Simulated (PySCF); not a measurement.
CH7InS, neutral, multiplicity 1. Atoms are numbered in the order given.

```xyz
10

In    -0.3559     0.6046     0.0000
H     -1.2268     0.6124     1.5077
H     -1.2268     0.6124    -1.5077
C      1.7767     1.0498     0.0000
H      2.2712     0.6451    -0.8961
H      1.9285     2.1407     0.0000
H      2.2712     0.6451     0.8961
S      0.0498    -2.2558     0.0000
H      0.9828    -2.2426     0.9768
H      0.9828    -2.2426    -0.9768
```
Charge 0, spin multiplicity 1.

The structure is a stationary point at PBE0-D3(BJ)/def2-SVP. The def2 effective core potentials stand for the cores of In; spin–orbit coupling is left out.

All values below come from PySCF with PBE0-D3(BJ)/def2-SVP.

Frequencies are harmonic and unscaled.

Problem. List the normal modes with their intensities. (The exact figures need the calculation; the answer reports its results.)

Solution. 
```tsv
mode	ν (cm⁻¹)	IR (km/mol)	moving atoms (share of kinetic energy)
1	41	16.5	H 95 %
2	80	0.3	H 98 %
3	82	3.0	C 47 %, H 26 %, S 17 %, In 11 %
4	143	6.9	S 74 %, In 21 %
5	236	12.2	H 99 %
6	337	29.2	H 97 %
7	350	11.5	H 92 %
8	453	0.3	H 97 %
9	488	48.5	C 67 %, H 21 %, In 12 %
10	517	144.8	H 98 %
11	617	143.6	H 97 %
12	690	112.9	H 83 %, C 15 %
13	721	69.1	H 82 %, C 17 %
14	1182	1.5	H 83 %, C 16 %
15	1182	1.2	H 96 %
16	1432	1.6	H 95 %
17	1435	1.3	H 95 %
18	1753	340.6	H 99 %
19	1763	157.0	H 100 %
20	2716	4.4	H 97 %
21	2739	2.9	H 97 %
22	3054	13.9	H 97 %
23	3160	7.7	H 91 %, C 9 %
24	3168	9.9	H 90 %, C 10 %
```
